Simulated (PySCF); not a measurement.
# Levels of No⁹⁹⁺ from EOM-EA-GCCSD

Reference: closed-shell No¹⁰⁰⁺, 1s2; one electron is added. Calculated with PySCF 2.14, two-component X2C-1e with screened spin-orbit coupling, an uncontracted even-tempered set (15 s from 50 bohr⁻², ratio 2.6; 13 p from 65 bohr⁻², ratio 2.6; 6 d from 67 bohr⁻², ratio 2.8; 3 f from 2800 bohr⁻², ratio 2.8); frozen nothing; the 24 highest virtual spinors dropped; of the others 56 kept and the rest restored at second order. No Breit or QED terms. Binding energies in eV.

```json
{"level": "2s1/2", "Koopmans": "42700.1", "second order": "42700.5", "EOM-CCSD": "42700.5"}
{"level": "2p1/2", "Koopmans": "42408.8", "second order": "42409.6", "EOM-CCSD": "42409.6"}
{"level": "2p3/2", "Koopmans": "35279.9", "second order": "35280.3", "EOM-CCSD": "35280.3"}
```

Electric-dipole lines between these computed levels:

| lower | upper | ΔE (eV) | vacuum wavelength (nm) |
| --- | --- | --- | --- |
| 2s1/2 | 2p1/2 | 290.93 | 4.262 |
| 2s1/2 | 2p3/2 | 7420.2 | 0.1671 |

For comparison, the ionisation energy of No⁹⁹⁺ is 42632 ± 6 eV (theoretical estimate listed by NIST; NIST Atomic Spectra Database, ionization energies).

Only part of the computed levels is shown.
